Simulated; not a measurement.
Total energies of W(CMe)(NH2)3 (C2H9N3W) from the program at CAM-B3LYP-D4/def2-TZVP, gas phase (1 Eh = 27.2114 eV = 2625.5 kJ/mol). The reference geometry is relaxed at r2SCAN-D4/def2-SVP.

Cartesian coordinates in Å:
```
W -0.013 0.662 -0.319
C 0.017 -0.921 0.444
C 0.043 -2.248 1.084
H -0.951 -2.730 1.056
H 0.753 -2.927 0.580
H 0.347 -2.181 2.144
N 1.835 1.300 -0.062
H 2.144 2.212 -0.402
H 2.610 0.832 0.396
N -1.388 1.617 0.721
H -1.646 2.584 0.518
H -1.941 1.279 1.503
N -0.507 0.235 -2.179
H -0.608 0.959 -2.892
H -0.697 -0.673 -2.593
```

```json
{"state": "charge 0 singlet", "geometry": "reference", "energy (Eh)": "-312.97770"}
{"state": "charge 1 doublet", "geometry": "reference", "energy (Eh)": "-312.68692"}
{"state": "free W atom (quintet)", "geometry": "–", "energy (Eh)": "-66.86704"}
{"state": "free C atom (triplet)", "geometry": "–", "energy (Eh)": "-37.83702"}
{"state": "free H atom (doublet)", "geometry": "–", "energy (Eh)": "-0.49881"}
{"state": "free N atom (quartet)", "geometry": "–", "energy (Eh)": "-54.58263"}
```

In the def2 sets W takes a core potential; there is no spin–orbit coupling.

(1) Work out the vertical ionisation energy to the doublet.

(2) What is the binding energy per atom against free atoms?

(1) E(charge 1 doublet) − E(charge 0 singlet) = -312.68692 − (-312.97770) = 0.29078 Eh = 7.91 eV. For comparison, −ε of the highest occupied level is 7.28 eV at this level, 0.63 eV less.

(2) Atoms: 1 × (-66.86704) + 2 × (-37.83702) + 9 × (-0.49881) + 3 × (-54.58263) = -310.77826 Eh. Binding: -310.77826 − (-312.97770) = 2.19944 Eh = 59.85 eV, or 3.99 eV for each of 15 atoms (no zero-point energy, no counterpoise term).

The restricted singlet is unstable towards broken spin symmetry in Hartree–Fock (as tested in another run); at CAM-B3LYP-D4/def2-TZVP this wasn't settled.

Time and hardware: of two timed runs behind this (CAM-B3LYP-D4/def2-TZVP single point; inputs of 15 atoms), the shorter took 6.5 s of wall time and the longer 71 s, on 2 threads of AMD EPYC 7R13. Launch command: `dft run in.yaml --threads 2 --pin off --events-out ev --progress --plain --max-ram 20480MiB --backend cpu`. The hosts were shared, so the times are rough. The program was a development build.
